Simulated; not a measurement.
Results of a calculation; reference values are marked as such.
Fe IV, configuration [Ar] 3d5.

Code: a radial shooting solver on a logarithmic mesh with Libxc functionals. Model: scalar-relativistic Kohn-Sham, PBE, spin-unpolarised, spherical densities, finite nucleus; Fermi nuclear charge, rms radius 3.7377 fm.

Energy parts (eV):
total: -34565.854
kinetic: 34981.450
electron-nucleus: -81800.191
Hartree: 13737.634
exchange-correlation: -1484.747

Orbitals (lengths in bohr, moments of r in powers of bohr; r(90%) holds 90 % of the orbital's charge):
orbital,occ.,eigenvalue (eV),<1/r>,r(90%),<r^2>
1s,2,-7036.925,25.98,0.104,0.004596
2s,2,-857.9263,5.559,0.414,0.08412
2p,6,-736.6421,5.454,0.386,0.06816
3s,2,-131.1683,1.759,1.20,0.7452
3p,6,-96.9612,1.625,1.30,0.8384
3d,5,-43.2152,1.312,1.66,1.233

The highest occupied level is 3d at -43.215 eV. The density falls to 0.001 e/bohr^3 at r = 2.75 bohr. The electron density at the nucleus is 1.521e+04 e/bohr^3 (large components only). For comparison, the ionisation energy in NIST's Atomic Spectra Database is 54.91 eV (measured). In exact Kohn-Sham theory the highest level is minus the ionisation energy, but local and semilocal functionals leave it too shallow, through self-interaction and a potential that decays too fast; potentials with the right tail come closer.

Run on one thread of a shared host, so times are rough (Arm Neoverse V2): 0.06 s of CPU time, 0.07 s wall, 15 iterations on 2189 mesh points.

Beside tabulated values, note that spin-unpolarised runs miss the spin-polarisation part of the exchange energy of open shells.
